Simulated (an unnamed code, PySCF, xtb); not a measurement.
Reaction R1 + R2 → P1, each structure at its B3LYP-D3(BJ)/def2-SVP stationary point, reached from a drawn start (curvature not checked).
R1: CF2 (SMILES F[C]F), charge 0, multiplicity 1.
R2: C2F6 (SMILES FC(F)(F)C(F)(F)F), charge 0, multiplicity 1.
P1, a non-covalent CF2···C2F6 complex of overall formula C3F8, not perfluoropropane; no bond is made or broken (SMILES FC(F)(F)C(F)(F)F.F[C]F) (charge 0, multiplicity 1):
```xyz
11

F      1.23585     0.59064     0.36481
C      0.24512     0.34808     1.22100
F      0.14461     1.37134     2.06630
F      0.52132    -0.75923     1.90482
C     -1.09165     0.17278     0.45864
F     -1.32868     1.24498    -0.29180
F     -1.03469    -0.90480    -0.32333
F     -2.08522     0.02036     1.33094
C      1.30830    -0.83710    -2.72029
F      0.63698     0.23211    -2.41079
F      1.44807    -1.47915    -1.60041
```

```tsv
level	reaction energy (meV)	minus MP2/CBS(aug-cc-pVTZ, aug-cc-pVQZ) + ΔCCSD(T)/aug-cc-pVDZ
GFN2-xTB	-67.8	-35.6
HF/aug-cc-pVDZ	53.2	85.4
HF/aug-cc-pVQZ	82.3	114.5
PBE/def2-TZVPPD	53.5	85.7
PBE-D3(BJ)/def2-TZVPPD	7.4	39.6
BLYP/def2-TZVPPD	109.8	142.0
BLYP-D3(BJ)/def2-TZVPPD	25.3	57.5
B3LYP/def2-TZVPPD	73.7	105.9
B3LYP-D3(BJ)/def2-TZVPPD	3.4	35.6
PBE0/def2-TZVPPD	48.0	80.2
PBE0-D3(BJ)/def2-TZVPPD	4.2	36.4
M06-2X/def2-TZVPPD	-20.6	11.6
wB97M-V/def2-TZVPPD	-23.6	8.6
MP2/aug-cc-pVQZ	-17.6	14.6
MP2/CBS(aug-cc-pVTZ, aug-cc-pVQZ)	-14.6	17.6
SCS-MP2/aug-cc-pVDZ	-31.5	0.7
SCS-MP2/aug-cc-pVTZ	-9.0	23.2
SCS-MP2/aug-cc-pVQZ	3.7	35.9
CCSD(T)/aug-cc-pVDZ	-67.8	-35.6
MP2/CBS(aug-cc-pVTZ, aug-cc-pVQZ) + ΔCCSD(T)/aug-cc-pVDZ	-32.2	0.0
```

 The comparison column counts from a level with limits of its own.

P less R. No zero-point or thermal terms. One arrangement of each flexible species, with no search for the lowest. No counterpoise correction.

Frozen-core correlation throughout. CBS: X⁻³ extrapolation of the correlation energy, Hartree–Fock from the larger set.

Codes used: unnamed code (Gaussian orbitals); PySCF for M06-2X and the D3/D4 terms; xtb for the GFN methods. All values are computed, each at the level named.

The unnamed code is a quantum-chemistry and plane-wave program.
